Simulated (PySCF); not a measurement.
Structure problem from calculated spectra and properties.

Elements present: C, Ge, H and Si. Monoisotopic mass: 131.9451 u.

* 13C NMR: chemical shifts (computed TMS as zero) by class: 93.1 (1 C), 75.0 (1 C) ppm [GIAO KT3/pcSseg-2]
* Dipole: 0.31 D [CAM-B3LYP/def2-SVPD]
* Rotational structure: rotational constants A, B, C: 5.798, 2.093, 1.598 GHz [PBE0-D3(BJ)/def2-SVP]
* Triplet: lowest triplet excitation (Tamm–Dancoff): 4.97 eV [TDA CAM-B3LYP/def2-SVPD]
* UV, first state: lowest singlet excitation: 6.03 eV (205 nm, f = 0.001) [TDDFT CAM-B3LYP/def2-SVPD]
* UV, strongest line: among the 10 lowest singlet transitions: S8 at 7.64 eV (162 nm, f = 0.511) [TDDFT CAM-B3LYP/def2-SVPD]

The electronic properties come from PySCF, for the isolated species, density fitting. Levels stand in brackets. Geometry: PBE0-D3(BJ)/def2-SVP; no solvent, vibrations or thermal averaging. Relativistic effects, spin–orbit coupling among them, are left out although an element past zinc is present. NMR classes are plain means over equivalent atoms (diastereotopic ones count apart unless rotation or inversion swaps them), as if these changed places fast.

Question: Which formula fits the mass and the elements?

Answer: C2H6GeSi (calculated 131.9451). No other formula that holds each of these elements comes within 0.0003 u with a fitting electron parity and a possible valence count.

Question: Give a SMILES that accounts for the data.

Answer: Numbering: `[CH:1]#[C:2][GeH2:3][SiH3:4]`. 2 carbons fall into 2 classes; from least to most shielded: terminal alkyne carbon [C1] (93.1 ppm), alkyne carbon [C2] (75.0 ppm). By its constants the optimised geometry is an asymmetric top. Structure: `C#[C][GeH2][SiH3]`. Computed isomers that give other values at the same levels: `[SiH3]C#[C][GeH3]` (13C chemical shifts (computed TMS as zero) by class: 106.6 (1 C), 102.3 (1 C) ppm); `C#C[SiH2][GeH3]` (rotational constant A: 7.960 GHz; this holds for the one conformer computed). The assignments are read from this structure; whether some other isomer fits the data as well wasn't checked. NMR values of atoms bound to Ge lack the spin–orbit term that these neighbours bring.

Wall times with 10 atoms in the input: PBE0-D3(BJ)/def2-SVP geometry optimisation (2 runs), 17 s each; TDDFT CAM-B3LYP/def2-SVPD, 31 s; KT3/pcSseg-2 NMR shielding (2 runs), 28 to 35 s each. They ran on one thread (processor not recorded). The times give a sense of scale, and aren't a controlled comparison.
